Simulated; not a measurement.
Input (CCSD(T)/def2-TZVPP):

Input:
```yaml
crystal:
  periodic: [false, false, false]
  atoms:
    - {symbol: Te, position_ang: [0.25471891, 0.08865069, -0.20027219]}
    - {symbol: C, position_ang: [-1.38025393, -0.47857330, 1.09351974]}
    - {symbol: H, position_ang: [-1.02245318, -1.15527232, 1.86365400]}
    - {symbol: H, position_ang: [-2.10754438, -0.99218006, 0.46527763]}
    - {symbol: H, position_ang: [-1.83386232, 0.40905636, 1.52410392]}
basis:
  gaussian:
    orbitals: def2-TZVPP
magnetization: {spin_polarized: true, initial_magnetization: 1}
correlation: {method: ccsd_t, electrons: outside_noble_gas}
```

Output:

```
Functional definition: HF
integrals: 0.32 GiB planned
889 factors; integrals over basis functions are off by at most 9.8e-4 eV
mean field: 0.36 GiB planned
mean field evaluation 1: about -8342.4308 eV, gradient 1.4e1 eV
mean field evaluation 2: about -8342.4344 eV, gradient 1.4e1 eV
mean field evaluation 4: about -8343.6244 eV, gradient 2.1e0 eV
mean field evaluation 8: about -8343.6620 eV, gradient 1.8e-3 eV
mean field evaluation 16: about -8343.6566 eV, gradient 2.0e-1 eV
mean field evaluation 32: about -8343.6620 eV, gradient 1.1e-5 eV
mean field evaluation 64: about -8343.5122 eV, gradient 4.0e0 eV
mean field evaluation 96: about -8343.6620 eV, gradient 7.4e-6 eV
mean field evaluation 128: about -8343.6419 eV, gradient 6.6e-1 eV
mean field evaluation 160: about -8339.6795 eV, gradient 2.4e-1 eV
mean field evaluation 192: about -8340.5434 eV, gradient 4.8e-2 eV
mean field evaluation 224: about -8340.5438 eV, gradient 8.2e-2 eV
mean field -8343.66195277 eV, -306.6239212270 hartree, gradient 7.4e-6 eV, S^2 0.763432; 8 other end points of the search recorded, 0 dependent functions left out
determinant -8343.66195277 eV, -306.6239212270 hartree, with singles and doubles -8352.49366477 eV, -306.9484806567 hartree
determinant -8343.64563378 eV, -306.6233215153 hartree, with singles and doubles -8352.47603704 eV, -306.9478328498 hartree
determinant -8340.54340952 eV, -306.5093168764 hartree, with singles and doubles -8349.19717182 eV, -306.8273367755 hartree
determinant -8343.66195277 eV, -306.6239212270 hartree, with singles and doubles -8352.39691983 eV, -306.9449253459 hartree
determinant -8343.64563378 eV, -306.6233215153 hartree, with singles and doubles -8352.38004613 eV, -306.9443052486 hartree
10 core orbitals not correlated
reference -8343.66195277 eV, -306.6239212270 hartree; 7, 6 occupied and 106, 107 virtual orbitals, 889 factors
second order -7.91128829 eV of doubles, -0.00000000 eV of singles
coupled cluster: 0.79 GiB planned
cycle   1  -8.73496639 eV  change    6.8e-7 eV  update   2.3e-6
perturbative correction -0.33901459 eV, -0.0124585564 hartree
Total energy: -8352.73593375 eV, -306.9573838775 hartree
```

It need not be the lowest isomer of its formula.
